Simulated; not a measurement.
Input (B3LYP/def2-TZVPD):

Input:
```yaml
crystal:
  periodic: [false, false, false]
  atoms:
    - {symbol: Ca, position_ang: [-0.00000000, -0.00000000, -1.07099997]}
    - {symbol: Cl, position_ang: [0.00000000, 0.00000000, 1.25999996]}
basis:
  gaussian:
    orbitals: def2-TZVPD
hamiltonian:
  xc: {name: B3LYP}
total_charge: 1
magnetization: {spin_polarized: true, initial_magnetization: 2}
```

Output:

```
WARN dft: RAYON_NUM_THREADS=1 ignored (pool sized by the plan → 1); use --threads N
Functional definition: B3LYP
integrals: 0.02 GiB planned
681 factors; their error is unknown
mean field: 0.31 GiB planned
mean field evaluation 1: about -30950.3797 eV, gradient 2.3e1 eV
mean field evaluation 2: about -30951.1377 eV, gradient 2.1e1 eV
mean field evaluation 4: about -30952.8588 eV, gradient 5.5e-1 eV
mean field evaluation 8: about -30952.9100 eV, gradient 9.0e-2 eV
mean field evaluation 16: about -30952.9101 eV, gradient 5.6e-5 eV
mean field evaluation 32: about -30952.1734 eV, gradient 4.6e0 eV
mean field -30952.91008342 eV, -1137.4984649296 hartree, gradient 2.5e-5 eV, S^2 2.003254; 5 other end points of the search recorded, 0 dependent functions left out
reference -30952.91030479 eV, -1137.4984730649 hartree; 19, 17 occupied and 63, 65 virtual orbitals, 681 factors
Total energy: -30952.91030479 eV, -1137.4984730649 hartree
```
